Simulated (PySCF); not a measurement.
Constitutional and geometric isomers with formula CH5NSi2. Gas-phase values, no solvent. One relaxed conformer stands for each flexible species; it need not be the lowest. Strings in code marks are SMILES. All members: neutral, multiplicity 1. Level: B3LYP-D3(BJ)/def2-TZVP (PySCF), beside PBE-D3(BJ)/def2-TZVP // B3LYP-D3(BJ)/def2-TZVP (PySCF) at the same geometries. B3LYP has the VWN-RPA correlation part, as in Gaussian. Delta-SCF ions had no search for a lower state.  The removal energy is E(N − 1 electrons) − E(N electrons) at the parent's geometry.

```json
[
 {"species": "`[SiH2]=CN=[SiH2]` (Si–C–N–Si torsion 180°)", "vertical ionisation energy (Delta-SCF), PBE (eV)": "7.31", "vertical ionisation energy (Delta-SCF), B3LYP-D3(BJ) (eV)": "7.20"},
 {"species": "`C1=[SiH][SiH2]N1`", "vertical ionisation energy (Delta-SCF), PBE (eV)": "7.60", "vertical ionisation energy (Delta-SCF), B3LYP-D3(BJ) (eV)": "7.59"},
 {"species": "`N[SiH]=C=[SiH2]` (H–N–Si–C torsion 180°)", "vertical ionisation energy (Delta-SCF), PBE (eV)": "7.60", "vertical ionisation energy (Delta-SCF), B3LYP-D3(BJ) (eV)": "withheld"},
 {"species": "`C=N[SiH]=[SiH2]` (C–N–Si–Si torsion 168°)", "vertical ionisation energy (Delta-SCF), PBE (eV)": "7.78", "vertical ionisation energy (Delta-SCF), B3LYP-D3(BJ) (eV)": "7.74"},
 {"species": "`N=C=[SiH][SiH3]`", "vertical ionisation energy (Delta-SCF), PBE (eV)": "8.04", "vertical ionisation energy (Delta-SCF), B3LYP-D3(BJ) (eV)": "8.09"},
 {"species": "`N=C1[SiH2][SiH2]1`", "vertical ionisation energy (Delta-SCF), PBE (eV)": "8.21", "vertical ionisation energy (Delta-SCF), B3LYP-D3(BJ) (eV)": "8.37"},
 {"species": "`[H]/N=[SiH]\\C=[SiH2]` (N–Si–C–Si torsion 180°)", "vertical ionisation energy (Delta-SCF), PBE (eV)": "8.53", "vertical ionisation energy (Delta-SCF), B3LYP-D3(BJ) (eV)": "8.50"}
]
```

Task: Fit y = a + b·x, y being the vertical ionisation energy (Delta-SCF) at the first level, to the 6 complete rows by least squares, with x = the PBE value in eV. Give a, b and the rms residual, and predict the withheld value.

Result: Means of the 6 rows: x̄ = 7.9117, ȳ = 7.915 eV. Σ(x − x̄)² = 0.96428 and Σ(x − x̄)(y − ȳ) = 1.0744, so b = 1.114 and a = ȳ − b·x̄ = -0.899 eV. The rms residual is 0.071 eV. At x = 7.6 the line gives 7.57 eV. The run for `N[SiH]=C=[SiH2]` (H–N–Si–C torsion 180°) gave 7.58 eV, so the line is off by 0.01 eV, within twice the rms residual.

Codes: PySCF.
